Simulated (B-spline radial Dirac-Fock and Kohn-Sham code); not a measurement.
**Compton profile of Md³¹⁺**

System: Md³¹⁺, [Xe] 4f14 5d2.

Level of theory: the impulse approximation on Dirac-Fock densities; an atomic code on a B-spline grid. pz is in atomic units of momentum; subshell profiles are per electron, for a selection of subshells; open shells are spread over both j values by their weights.

| pz | J total | J 3p3/2 | J 4p1/2 | J 4f5/2 | J 5d5/2 |
| --- | --- | --- | --- | --- | --- |
| 0 | 3.566 | 0.0336 | 0.0609 | 0.0388 | 0.0992 |
| 0.4 | 3.554 | 0.0336 | 0.0609 | 0.0388 | 0.0992 |
| 0.5 | 3.547 | 0.0336 | 0.0609 | 0.0388 | 0.0992 |
| 0.6 | 3.539 | 0.0336 | 0.0609 | 0.0388 | 0.0992 |
| 0.8 | 3.517 | 0.0336 | 0.0608 | 0.0388 | 0.0992 |
| 1 | 3.489 | 0.0336 | 0.0608 | 0.0388 | 0.0992 |
| 1.2 | 3.454 | 0.0336 | 0.0608 | 0.0388 | 0.0991 |
| 1.4 | 3.412 | 0.0336 | 0.0607 | 0.0388 | 0.0989 |
| 1.6 | 3.364 | 0.0336 | 0.0606 | 0.0388 | 0.0985 |
| 1.8 | 3.308 | 0.0336 | 0.0604 | 0.0388 | 0.0979 |
| 2 | 3.246 | 0.0336 | 0.0602 | 0.0388 | 0.0970 |
| 2.5 | 3.070 | 0.0336 | 0.0594 | 0.0388 | 0.0926 |
| 3 | 2.874 | 0.0335 | 0.0581 | 0.0388 | 0.0847 |
| 4 | 2.493 | 0.0332 | 0.0536 | 0.0386 | 0.0596 |
| 5 | 2.191 | 0.0326 | 0.0466 | 0.0382 | 0.0330 |
| 7 | 1.760 | 0.0302 | 0.0292 | 0.0355 | 0.00898 |
| 10 | 1.184 | 0.0240 | 0.0101 | 0.0263 | 0.00703 |
| 15 | 0.6122 | 0.0116 | 0.00451 | 0.0108 | 0.00151 |
| 20 | 0.3573 | 0.00421 | 0.00360 | 0.00356 | 0.000615 |
| 30 | 0.1471 | 0.00149 | 0.000636 | 0.000373 | 0.000405 |
| 40 | 0.07264 | 0.00135 | 0.000255 | 4.77e-05 | 0.000135 |
| 60 | 0.02451 | 0.000500 | 0.000188 | 1.59e-06 | 1.24e-05 |
| 100 | 0.006145 | 4.59e-05 | 3.71e-05 | < 1e-6 | < 1e-6 |

J(0) = 3.566. The 5p3/2 subshell gives the largest part, 14 %.

Mean momentum ⟨p⟩ by subshell (a.u.): 1s1/2 135, 2s1/2 47.9, 2p1/2 61.5, 2p3/2 46.2, 3s1/2 23.3, 3p1/2 27.6, 3p3/2 23.0, 3d3/2 27.6, 3d5/2 26.4, 4s1/2 12.6, 4p1/2 14.2, 4p3/2 12.4, 4d3/2 14.0, 4d5/2 13.5, 4f5/2 15.0, 4f7/2 14.8, 5s1/2 7.17, 5p1/2 7.81, 5p3/2 7.08, 5d3/2 7.66, 5d5/2 7.47.

Values without a named source are computed, but for edge energies of neutral atoms, which are taken from tables.
